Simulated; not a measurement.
`OC[SiH](O)S` + HCl → `O[SiH](S)Cl` + CH₃OH  (ligand exchange at the Si–C bond)

Isolated molecules relaxed with PBE0-D4/def2-TZVP; ΔE leaves out vibrations. CCSD(T)/CBS adds triple-zeta CCSD(T) − MP2 to the extrapolated MP2 energy (def2 sets, frozen cores). This one scheme is used for every species. DFT in def2-TZVPP. B3LYP here is the variant with VWN-RPA as its local correlation; programs differ in this. Each species was taken in one conformer, which may not be the lowest.

```tsv
level	ΔE (kJ/mol)
r2SCAN-D4	-113.6
PBE0-D4	-111.6
B3LYP	-117.3
SCS-MP2/def2-TZVPP	-116.1
HF/def2-QZVPP	-131.9
SCS-MP2/def2-QZVPP	-118.5
HF/CBS(def2)	-132.0
CCSD/CBS(def2)	-115.8
```

**Question.** What does CCSD(T)/CBS give? (An estimate is asked.)

**Answer.** Computed: -113.5 kJ/mol. The listed levels differ from it by -0.1, 1.9, -3.8, -2.6, -18.4, -5.0, -18.5, -2.3 kJ/mol.

Largest T1 diagnostic among the species: 0.011.

The D4 term adds +4.6 kJ/mol with B3LYP and +2.8 kJ/mol with PBE0; it sums over pairs of atoms, weighted by their polarisabilities, and B3LYP, whose exchange is more repulsive, gets the larger term. From PBE to PBE0 (25 % exact exchange), in def2-TZVPP and without D4, ΔE moves by −4.6 kJ/mol. In def2-TZVPP, CCSD(T) changes the Hartree–Fock value by +21.7 kJ/mol (the triples alone add +2.3 kJ/mol) and MP2 changes it by +16.0 kJ/mol.

CCSD(T)/CBS has its own doubt, a few kJ/mol and more with outer-core shells, so smaller differences from it don't rank the levels.

Wall times of runs on species here (2 to 11 atoms): PBE0-D4/def2-TZVPP single point (4 runs), 0.2 to 4.2 s each on 2 to 4 threads; CCSD(T)/def2-QZVPP single point (2 runs), 0.95 to 87 s each on 2 threads. They ran on Arm Neoverse V1 or Arm Neoverse V2 (where recorded). Some hosts were shared, so the times are rough. The program was a development build.
